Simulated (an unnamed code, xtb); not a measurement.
Redistribution: CH2BrCl + C2H3F → CH3Br + C2H2ClF

Species: CH2BrCl (bromochloromethane) `ClCBr`, singlet; C2H3F `C=CF`, singlet; CH3Br (bromomethane) `CBr`, singlet; C2H2ClF (fluorochloroethylene) `C=C(F)Cl`, singlet. The partners trade Cl for H; both sit on C, so the bond types are kept.

Shapes, held fixed at every level: PBE0-D4/def2-TZVP. Programs: unnamed code, xtb 6.7.1, xtb 6.7.1 later snapshot. The zero-point and thermal change to 298 K, harmonic and unscaled (PBE0-D4/def2-TZVP), is -1.4 kJ/mol.

```csv
level,kind,ΔH(298 K) (kJ/mol),less CCSD(T)/def2-TZVPP
GFN0-xTB,semi-empirical,-22.2,-4.1
SPW92/def2-TZVPP,LDA,-26.5,-8.4
PBE-D4/def2-TZVPP,GGA,-21.9,-3.8
wB97M-V/def2-TZVPP,range-separated hybrid,-19.7,-1.6
MP2/def2-SVP,perturbation theory,-26.3,-8.2
MP2/def2-TZVPP,perturbation theory,-19.5,-1.4
CCSD/def2-SVP,coupled cluster or CI,-23.0,-4.9
CCSD(T)/def2-TZVPP,coupled cluster or CI,-18.1,0.0
```

The highest level, CCSD(T)/def2-TZVPP, gives ΔH(298 K) = -18.1 kJ/mol; the levels span -26.5 to -18.1. The column of differences is taken from that level and isn't an error. No measured value is set beside it here. Relativity is left out for Br unless named. Correlated rows may include outer-core shells of Br, which these sets cover unevenly.

The unnamed code was a development build.
